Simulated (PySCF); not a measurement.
FH6NSi2. Atoms are numbered in the order given.

```xyz
10

Si     0.9531    -0.7876    -0.1731
F      2.1082     0.0596     0.6007
N     -0.3498     0.2077    -0.6927
Si    -1.7909     0.6575     0.1890
H      0.4337    -1.7857     0.7954
H      1.6110    -1.3917    -1.3614
H     -0.2048     0.6886    -1.5777
H     -3.0113     0.4371    -0.6456
H     -1.7812     2.0928     0.6084
H     -1.8418    -0.2098     1.4010
```

The structure is a stationary point at PBE0-D3(BJ)/def2-SVP. One conformer was computed; it need not be the lowest.

All values below come from PySCF with ωB97X/def2-TZVP.

ESP charges are fitted to the potential on shells at 1.4 to 2.0 van der Waals radii. Atomic charges (e):

| atom | Löwdin | Mulliken | meta-Löwdin | ESP fit | IAO |
|---|---|---|---|---|---|
| Si1 | 0.10 | 0.57 | 1.04 | 0.56 | 1.21 |
| F2 | -0.03 | -0.34 | -0.52 | -0.27 | -0.55 |
| N3 | -0.23 | -0.56 | -0.81 | -0.67 | -0.97 |
| Si4 | 0.20 | 0.31 | 0.65 | 0.37 | 0.80 |
| H5 | -0.04 | -0.05 | -0.13 | -0.07 | -0.16 |
| H6 | -0.05 | -0.06 | -0.13 | -0.09 | -0.17 |
| H7 | 0.18 | 0.23 | 0.24 | 0.37 | 0.28 |
| H8 | -0.05 | -0.05 | -0.12 | -0.09 | -0.15 |
| H9 | -0.05 | -0.04 | -0.12 | -0.07 | -0.15 |
| H10 | -0.04 | -0.03 | -0.10 | -0.05 | -0.14 |

Computed Mayer and Wiberg (Löwdin basis) orders of the bonds:
```tsv
bond	Mayer	Wiberg
Si1–F2	1.07	1.69
Si1–N3	1.14	1.47
N3–Si4	1.05	1.40
Si1–H5	0.96	0.94
Si1–H6	0.95	0.94
N3–H7	0.90	0.88
Si4–H8	0.96	0.97
Si4–H9	0.96	0.97
Si4–H10	0.96	0.95
```
